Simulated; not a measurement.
Total energies of trans-MnF2(en)2 (C₄H₁₆F₂MnN₄) from the program at PBE0-D4/def2-TZVP, gas phase (1 Eh = 27.2114 eV = 2625.5 kJ/mol). The reference geometry is relaxed at r2SCAN-D4/def2-SVP.

| atom | x (Å) | y (Å) | z (Å) |
| --- | --- | --- | --- |
| Mn1 | 0.056 | -0.080 | -0.220 |
| F2 | 0.515 | 1.753 | -0.829 |
| F3 | -0.350 | -1.984 | 0.163 |
| N4 | -1.596 | -0.038 | -1.820 |
| C5 | -2.751 | -0.717 | -1.229 |
| C6 | -3.118 | -0.083 | 0.107 |
| N7 | -1.976 | -0.111 | 1.013 |
| H8 | -1.754 | 0.962 | -1.970 |
| H9 | -1.351 | -0.444 | -2.723 |
| H10 | -3.646 | -0.718 | -1.882 |
| H11 | -2.437 | -1.759 | -1.048 |
| H12 | -3.420 | 0.970 | -0.056 |
| H13 | -4.012 | -0.611 | 0.499 |
| H14 | -1.628 | -1.082 | 1.115 |
| H15 | -2.205 | 0.285 | 1.923 |
| N16 | 1.323 | 0.932 | 1.521 |
| C17 | 2.732 | 0.573 | 1.397 |
| C18 | 3.083 | 0.302 | -0.061 |
| N19 | 2.223 | -0.748 | -0.610 |
| H20 | 1.106 | 1.735 | 0.903 |
| H21 | 1.070 | 1.143 | 2.485 |
| H22 | 3.426 | 1.353 | 1.774 |
| H23 | 2.923 | -0.337 | 1.998 |
| H24 | 2.872 | 1.212 | -0.647 |
| H25 | 4.165 | 0.071 | -0.130 |
| H26 | 2.291 | -1.629 | -0.094 |
| H27 | 2.459 | -0.948 | -1.581 |

```
                state                       geometry  energy (Eh)
      charge 0 sextet                      reference  -1731.33127
     charge 1 quintet                      reference  -1731.08872
     charge 0 doublet  relaxed at r2SCAN-D4/def2-SVP  -1731.26633
free Mn atom (sextet)                              –  -1150.76166
free F atom (doublet)                              –    -99.67617
free N atom (quartet)                              –    -54.54382
free C atom (triplet)                              –    -37.80537
free H atom (doublet)                              –     -0.50104
```

Single mean-field runs in def2-TZVP are fitted with def2-universal-jkfit.

Other spin states of the ions weren't run at this level and may lie lower.

Task: Work out the vertical ionisation energy to the quintet.

Result: E(charge 1 quintet) − E(charge 0 sextet) = -1731.08872 − (-1731.33127) = 0.24255 Eh = 6.60 eV. For comparison, −ε of the highest occupied level of the spin that leaves is 4.59 eV at this level, 2.01 eV less.

Task: Which of the charge 0 states is lowest, and how far above it are the others?

Result: The sextet. doublet: -1731.26633 − (-1731.33127) = 0.06494 Eh = 170.5 kJ/mol.

Task: What is the binding energy per atom against free atoms?

Result: Atoms: 1 × (-1150.76166) + 2 × (-99.67617) + 4 × (-54.54382) + 4 × (-37.80537) + 16 × (-0.50104) = -1727.52740 Eh. Binding: -1727.52740 − (-1731.33127) = 3.80387 Eh = 103.51 eV, or 3.83 eV for each of 27 atoms (no zero-point energy, no counterpoise term).

 The quartet lies 1.39 eV above the sextet at this level but is left out (at the level of its geometry, ⟨S²⟩ 4.16, where a pure state has 3.75).

Run times: 3 timed runs behind this (PBE0-D4/def2-TZVP single point; inputs of 27 atoms) needed 18 to 25 s of wall time each, on one NVIDIA H100 GPU, with 2 threads of AMD EPYC 7R13. Launch command: `dft run in.yaml --threads 2 --pin off --events-out ev --progress --plain --max-ram 32768MiB --backend cuda --devices 0, --max-vram 18GiB`. The hosts and some GPUs were shared, and the program was a development build.
